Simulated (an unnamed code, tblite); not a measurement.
Cost and result up the ladder for Nb(CH2)(SMe)3 (C4H11NbS3) (19 atoms). The state is a singlet with charge 0. Geometry: PBE-D4/def2-SVP.

Cartesian coordinates in Å:
```
Nb 0.037 -0.635 -0.435
C 1.759 -0.744 -1.232
H 1.400 -0.135 -2.116
H 2.811 -1.068 -1.304
S -1.522 -1.070 -2.151
C -3.054 -0.721 -1.184
H -2.892 -0.831 -0.091
H -3.825 -1.454 -1.492
H -3.405 0.305 -1.402
S -0.177 1.589 0.328
C 1.091 2.707 -0.386
H 2.094 2.249 -0.305
H 1.064 3.662 0.175
H 0.854 2.908 -1.448
S -0.274 -2.039 1.445
C 0.846 -1.284 2.703
H 1.905 -1.445 2.428
H 0.641 -1.793 3.665
H 0.645 -0.200 2.803
```

The unnamed code on 2 threads of AMD EPYC 7R13 on a shared host and a share (18 GiB) of an NVIDIA H100 80GB HBM3; xTB runs through tblite on one thread. Times are rough, summed over both states, and most runs start from the orbitals of an earlier one. No level here is sound enough to serve as a yardstick. The other state is a doublet.

In the def2 sets Nb takes a core potential; there is no spin–orbit coupling. The xTB rows come from tblite. HSE06 is defined as in plane-wave codes, on full-range PBE exchange. HOMO above LUMO, or a gap near zero within one spin, warns that the state may not be the lowest or that an electron is smeared out.

Raw xTB energies of ions are shifted by several eV.

```json
{"level": "GFN2-xTB", "functions": "63", "wall time": "–", "vertical IE (eV)": "12.46", "remarks": "–"}
{"level": "GFN1-xTB", "functions": "74", "wall time": "–", "vertical IE (eV)": "12.83", "remarks": "–"}
{"level": "PBE-D4/def2-TZVP", "functions": "341", "wall time": "17 s", "vertical IE (eV)": "7.97", "remarks": "gap within one spin near zero (+1 doublet)"}
{"level": "PBE0-D4/def2-TZVP (with forces)", "functions": "341", "wall time": "19 s", "vertical IE (eV)": "8.20", "remarks": "restricted SCF unstable in HF (singlet)"}
{"level": "HSE06-D4/def2-TZVP", "functions": "341", "wall time": "21 s", "vertical IE (eV)": "8.19", "remarks": "restricted SCF unstable in HF (singlet)"}
```
